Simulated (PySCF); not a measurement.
## Cf⁺: ionisation energy

Cf⁺ [Rn] 5f10 7s1 (high-spin determinant) → Cf²⁺ [Rn] 5f10 (high-spin determinant), as a difference of total energies. All numbers are calculated (PySCF 2.14, scalar relativity by spin-free X2C-1e, in cc-pVTZ-X2C). Correlated levels: valence: [Xe] 4f14 5d10 frozen; valence and next inner shell: [Kr] 4d10 4f14 frozen. The calculations carry no spin-orbit coupling.

```json
{"method": "UHF", "ionisation energy (eV)": "11.254"}
{"method": "LDA", "ionisation energy (eV)": "12.780"}
{"method": "PBE", "ionisation energy (eV)": "12.532"}
{"method": "PBE0", "ionisation energy (eV)": "12.270"}
{"method": "r2SCAN", "ionisation energy (eV)": "12.225"}
{"method": "MP2 (valence)", "ionisation energy (eV)": "12.388"}
{"method": "SCS-MP2 (valence)", "ionisation energy (eV)": "12.107"}
{"method": "MP2 (valence and next inner shell)", "ionisation energy (eV)": "12.467"}
{"method": "SCS-MP2 (valence and next inner shell)", "ionisation energy (eV)": "12.182"}
```

Question: How much does correlation contribute at MP2 (valence and next inner shell)?

Answer: 12.467 − (11.254) = 1.213 eV, measured against UHF.

A first-order spin-orbit estimate (lowest level to lowest level, LS coupling) adds -0.005 eV.

One determinant can mix LS terms or lose the atom's symmetry, so its energy needn't be that of a pure term.

For comparison: 12 ± 0.4 eV (semi-empirical (NIST evaluation); NIST Atomic Spectra Database, ionization energies).
